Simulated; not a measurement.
Consider the redistribution: `S[SiH2][CH2][GeH3]` + `CO[SiH](Cl)Cl` → `Cl[SiH](Cl)[O][GeH3]` + `CC[SiH2]S`.

Computed with an electronic-structure code on PBE0-D4/def2-TZVP structures; ΔE is electronic, products minus reactants. CCSD(T)/CBS adds triple-zeta CCSD(T) − MP2 to the extrapolated MP2 energy (def2 sets, frozen cores). DFT in def2-TZVPP. For Ge outer-core shells are correlated without core-valence functions, which leaves a few kJ/mol of doubt a bond. Scalar relativity is left out up to krypton. One conformer a species, not always the lowest.

| level | ΔE (kcal/mol) |
| --- | --- |
| r2SCAN0-D4 | -21.7 |
| r2SCANh | -21.7 |
| HF/def2-QZVPP | -25.4 |
| CCSD/CBS(def2) | -21.9 |

**Question.** What does CCSD(T)/CBS give? (Best estimate.)

**Answer.** The program gave: -21.5 kcal/mol. The listed levels differ from it by -0.2, -0.2, -3.9, -0.4 kcal/mol.

Largest T1 diagnostic among the species: 0.011.

Leaving LDA and LC-ωPBE aside and taking each functional with its dispersion term where it has one, the values, not all of them listed here, spread over 2.8 kcal/mol, from B97M-V to PBE-D4. LDA lies +1.4 kcal/mol from PBE without D4. In def2-TZVPP, CCSD(T) changes the Hartree–Fock value by +3.2 kcal/mol (the triples alone add +0.4 kcal/mol) and MP2 changes it by +2.5 kcal/mol.

CCSD(T)/CBS has its own doubt, a few kJ/mol and more with outer-core shells, so smaller differences from it don't rank the levels.

Wall-clock times of runs on species here (9 to 12 atoms): LC-wPBE/def2-TZVPP single point (2 runs), 2.3 to 2.8 s each; r2SCAN0-D4/def2-TZVPP single point (4 runs), 3.7 to 6.5 s each; MP2/def2-QZVPP single point (4 runs), 18 to 29 s each; PBE0-D4/def2-TZVP vibrational analysis (4 runs), 2.3 to 2.8 min each. They ran on 4 threads of various AMD EPYC, Arm Neoverse and Intel Xeon processors. The hosts were shared with other jobs. The program was a development build.
